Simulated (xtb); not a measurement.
xtb input (GFN1-xTB):

```bash
xtb mol.xyz --gfn 1 --sp --chrg -1 --uhf 0
```
mol.xyz:
```
10

Si     2.27175545    -0.46067286     0.25619597
C      0.36671549    -0.15247429     0.28119500
N     -0.51943120    -0.66403028     1.10817924
C     -1.81300376    -0.40048459     0.75001578
C     -1.99334556     0.32461351    -0.38895057
S     -0.44678343     0.72823381    -1.04338935
H      2.59381349     0.75473743    -0.61906163
H      2.56508231     0.21692404     1.59337234
H     -2.61831543    -0.77775861     1.36940945
H     -2.92280044     0.62206038    -0.84705031
```

From its output:

```
[ERROR] Program stopped due to fatal error
-3- Single point calculation terminated
-2- xtb_calculator_singlepoint: Electronic structure method terminated
-1- scf: Self consistent charge iterator did not converge
########################################################################
```

Convergence was not reached.
